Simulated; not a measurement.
Values are calculated unless marked as measured or tabulated.
Isoelectronic series with 27 electrons, all held in the configuration [Ar] 3d9, which need not be the ground one along the series. Level of theory: scalar-relativistic Kohn-Sham, r2SCAN, spin-polarised, spherical densities, finite nucleus; open shells are filled with parallel spins first (spin-orbit coupling, left out, can overturn this in heavy ions); meta-GGA in the generalised Kohn-Sham scheme; Fermi nuclear charge, rms radius of each element as measured or else 0.836 A^(1/3) + 0.57 fm (a radial shooting solver on a logarithmic mesh with Libxc functionals). Total energies (hartree) and orbital eigenvalues (hartree) (* marks an orbital that is empty in some or all of the ions):

| ion | E (hartree) | 4s down* | 4s up* | 3d down | 3d up | 3p down |
|---|---|---|---|---|---|---|
| Db78+ | -33054.4084 | -255.4291 | -255.5961 | -392.9005 | -393.3442 | -438.6854 |
| Sg79+ | -33836.6462 | -262.5982 | -262.7682 | -402.5716 | -403.0205 | -449.7211 |
| Bh80+ | -34633.1728 | -269.9168 | -270.0899 | -412.3652 | -412.8192 | -460.9182 |
| Hs81+ | -35444.6201 | -277.3909 | -277.5672 | -422.2814 | -422.7405 | -472.2778 |
| Mt82+ | -36269.8617 | -285.0134 | -285.1930 | -432.3210 | -432.7853 | -483.8021 |
| Ds83+ | -37110.8392 | -292.8001 | -292.9831 | -442.4837 | -442.9532 | -495.4915 |
| Rg84+ | -37968.4224 | -300.7591 | -300.9454 | -452.7697 | -453.2444 | -507.3473 |
| Cn85+ | -38841.7898 | -308.8854 | -309.0752 | -463.1798 | -463.6596 | -519.3714 |
| Fl87+ | -40639.4004 | -325.6729 | -325.8699 | -484.3725 | -484.8627 | -543.9295 |
| Mc88+ | -41565.1909 | -334.3492 | -334.5500 | -495.1556 | -495.6509 | -556.4663 |
| Lv89+ | -42508.5844 | -343.2128 | -343.4173 | -506.0640 | -506.5645 | -569.1773 |
| Ts90+ | -43471.4331 | -352.2799 | -352.4883 | -517.0975 | -517.6032 | -582.0635 |
| Og91+ | -44453.8631 | -361.5531 | -361.7655 | -528.2567 | -528.7676 | -595.1268 |

Time and hardware: 13 timed runs behind this took 0.13 to 0.14 s of wall time each (median 0.14 s), on one thread (processor not recorded).
